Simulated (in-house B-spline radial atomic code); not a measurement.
Radial electron density of the curium ion Cm²⁺, [Rn] 5f8. Level of theory: scalar-relativistic (X2C) OLYP, spin-polarised, spherical fractional occupations, Fermi nucleus of rms radius 5.81532 fm; calculated with an all-electron radial atomic-structure program (B-spline basis).

One-electron X2C: radii and densities carry no picture-change correction, so inner-shell <1/r> comes out high (for 1s by about 2 % at Z = 33, 5 % at 54, 10 % at 75, 30 % at 118) and <r> low.

Columns: r (bohr), 4πr²n(r) (electrons per bohr), bar.

```
0.000208    8.286 ##
0.000259    10.82 ##
0.000322    13.98 ###
0.000401    17.96 ####
0.000499     22.9 #####
0.000621    29.02 #######
0.000773    36.52 ########
0.000961    45.55 ##########
  0.0012    56.52 #############
 0.00149    68.99 ################
 0.00185    83.07 ###################
  0.0023    98.49 #######################
 0.00286    114.4 ##########################
 0.00356    129.6 ##############################
 0.00443    142.2 #################################
 0.00552    150.4 ###################################
 0.00686    152.2 ###################################
 0.00854    147.1 ##################################
  0.0106    136.9 ###############################
  0.0132    126.2 #############################
  0.0164    122.3 ############################
  0.0205      132 ##############################
  0.0254    154.5 ###################################
  0.0317    180.6 #########################################
  0.0394    191.5 ############################################
   0.049    178.4 #########################################
   0.061    155.4 ####################################
  0.0759    152.3 ###################################
  0.0944    174.3 ########################################
   0.117    184.2 ##########################################
   0.146    153.2 ###################################
   0.182    118.2 ###########################
   0.226    123.8 ############################
   0.281    135.6 ###############################
    0.35    105.7 ########################
   0.435    62.71 ##############
   0.542    46.52 ###########
   0.674    43.39 ##########
   0.838    33.21 ########
    1.04    21.98 #####
     1.3       15 ###
    1.61    10.01 ##
    2.01    5.178 #
     2.5    1.932 
    3.11   0.5172 
    3.87   0.1025 
    4.81  0.01434 
    5.99 0.001343
```

On this grid the curve has 4 maxima, near 0.00686, 0.0394, 0.117, 0.281 bohr.

The 5f down radial function P(r) = rR(r), positive near the nucleus:

```
r (bohr)          P
  0.0164  0.0009818
  0.0254   0.004326
  0.0394    0.01751
   0.061    0.06133
  0.0944     0.1746
   0.146      0.366
   0.226     0.4762
    0.35     0.1861
   0.542    -0.4824
   0.838    -0.9195
     1.3    -0.7971
    2.01    -0.4563
    3.11    -0.1872
    4.81   -0.05191
```

Run time: the run behind this took 0.24 s on one thread (processor not recorded).
